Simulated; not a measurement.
Cu(THT)H (C4H9CuS). Total charge 0; singlet. Geometry PBE-D4/def2-SVP; atoms count from 1.

```xyz
15

C     0.6940    1.2706   -0.2399
C     1.2243   -0.0836   -0.7280
C     0.1859   -1.1506   -0.3606
C    -0.1533   -0.9212    1.1095
Cu   -2.3843    1.1499    0.4051
S    -0.3402    0.9200    1.2824
H     1.4952    1.9801    0.0424
H     0.0280    1.7567   -0.9781
H     1.4255   -0.0524   -1.8184
H     2.1866   -0.3138   -0.2234
H    -0.7332   -1.0183   -0.9716
H     0.5649   -2.1798   -0.5300
H    -1.1022   -1.3874    1.4355
H     0.6636   -1.2479    1.7852
H    -3.7548    1.2776   -0.2101
```

(1) Estimate the Mulliken populations from the PBE0/def2-TZVP orbitals of the program.

(2) And the Mayer bond orders between heavy atoms (over 0.3)?

Answers

(1) 
| atom | charge (e) | d electrons |
| --- | --- | --- |
| C1 | -0.18 | – |
| C2 | -0.22 | – |
| C3 | -0.22 | – |
| C4 | -0.19 | – |
| Cu5 | -0.34 | 9.85 |
| S6 | 0.01 | – |
| H7 | 0.15 | – |
| H8 | 0.16 | – |
| H9 | 0.13 | – |
| H10 | 0.12 | – |
| H11 | 0.14 | – |
| H12 | 0.13 | – |
| H13 | 0.17 | – |
| H14 | 0.14 | – |
| H15 | 0.02 | – |
Mulliken values depend strongly on the basis.

(2) Cu5–S6 0.58 (2.24 Å); C1–C2 1.02 (1.53 Å); C1–S6 0.92 (1.87 Å); C2–C3 0.99 (1.53 Å); C3–C4 1.00 (1.53 Å); C4–S6 0.93 (1.86 Å).
